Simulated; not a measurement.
Reaction (ligand exchange at the Sb–C bond): `C[CH](C)[SbH2]` + `CCN` → `CC[NH][SbH2]` + `CCC`

Gas-phase electronic energies from the program, PBE0-D4/def2-TZVP geometries. CBS: MP2 limit from def2 TZ/QZ plus the TZ coupled-cluster correction, frozen cores. DFT in def2-TZVPP. B3LYP here is the variant with VWN-RPA as its local correlation; programs differ in this. def2 core potentials past Kr. For Sb outer-core shells are correlated without core-valence functions, which leaves a few kJ/mol of doubt a bond. Each species was taken in one conformer, which may not be the lowest.

`C[CH](C)[SbH2]`:

Cartesian coordinates in Å:
```
C -1.100 -1.081 0.128
C -0.131 0.028 0.503
C -0.216 1.205 -0.451
Sb 1.884 -0.800 0.660
H -2.128 -0.701 0.103
H -0.881 -1.481 -0.867
H -1.073 -1.914 0.835
H -0.352 0.368 1.521
H 0.047 0.906 -1.469
H 0.454 2.017 -0.161
H -1.237 1.604 -0.479
H 2.648 0.731 0.715
H 2.084 -0.882 -1.039
```

`CCN`:

```xyz
10

C     0.511    0.071   -0.940
C    -0.080    0.517    0.388
N    -0.738   -0.518    1.167
H     0.988    0.903   -1.467
H    -0.264   -0.339   -1.595
H     1.266   -0.707   -0.791
H    -0.806    1.319    0.217
H     0.707    0.955    1.012
H    -0.089   -1.269    1.374
H    -1.495   -0.931    0.635
```

`CC[NH][SbH2]`:

```xyz
12

C     1.100    0.557   -1.255
C     0.349   -0.211   -0.185
N    -0.783    0.553    0.309
Sb   -1.906   -0.199    1.819
H     1.441    1.520   -0.869
H     0.460    0.747   -2.122
H     1.968   -0.008   -1.602
H     1.014   -0.405    0.663
H     0.058   -1.199   -0.577
H    -1.372    0.868   -0.452
H    -1.770   -1.871    1.406
H    -0.559   -0.351    2.865
```

`CCC`:

Z-matrix (Å, degrees):
```
C
C 1 1.519
H 1 1.094 2 111.1
H 1 1.094 2 111.1 3 119.5
H 1 1.093 2 111.7 3 -120.3
C 2 1.519 1 112.7 3 -59.7
H 2 1.095 1 109.5 3 178.2
H 2 1.095 1 109.5 3 62.4
H 6 1.094 2 111.0 1 59.7
H 6 1.093 2 111.7 1 -180.0
H 6 1.094 2 111.1 1 -59.7
```

```tsv
level	ΔE (kcal/mol)	difference from CCSD(T)/CBS
PBE-D4	-2.6	-0.2
r2SCAN-D4	-3.3	-0.9
PBE0-D4	-2.5	-0.1
PBE	-3.2	-0.8
PBE0	-3.0	-0.6
B3LYP	-4.7	-2.3
HF/def2-TZVPP	-5.6	-3.2
MP2/def2-TZVPP	-1.8	0.6
SCS-MP2/def2-TZVPP	-2.9	-0.5
CCSD/def2-TZVPP	-2.6	-0.2
CCSD(T)/def2-TZVPP	-2.3	0.1
HF/def2-QZVPP	-5.9	-3.5
SCS-MP2/def2-QZVPP	-3.1	-0.7
HF/CBS(def2)	-6.0	-3.6
MP2/CBS(def2)	-2.0	0.4
CCSD/CBS(def2)	-2.8	-0.4
CCSD(T)/CBS	-2.4	0
```

Largest T1 diagnostic among the species: 0.012.

In def2-TZVPP, CCSD(T) changes the Hartree–Fock value by +3.3 kcal/mol (the triples alone add +0.3 kcal/mol) and MP2 changes it by +3.8 kcal/mol. The D4 term adds +1.0 kcal/mol with B3LYP and +0.5 kcal/mol with PBE0; it sums over pairs of atoms, weighted by their polarisabilities, and B3LYP, whose exchange is more repulsive, gets the larger term.

CCSD(T)/CBS has its own doubt, a few kJ/mol and more with outer-core shells, so smaller differences from it don't rank the levels.

Wall-clock times of runs on species here (10 to 13 atoms): PBE-D4/def2-TZVPP single point (4 runs), 1.2 to 2.9 s each; PBE0-D4/def2-TZVPP single point (4 runs), 1.2 to 3.4 s each; r2SCAN-D4/def2-TZVPP single point (4 runs), 2 to 6 s each; MP2/def2-QZVPP single point (4 runs), 8.5 to 28 s each; CCSD(T)/def2-TZVPP single point (4 runs), 19 s to 4.7 min each; PBE0-D4/def2-TZVP vibrational analysis (3 runs), 47 s to 1.8 min each. They ran on 2 to 4 threads of Arm Neoverse V1 (where recorded). Some hosts were shared, so the times are rough. The program was a development build.
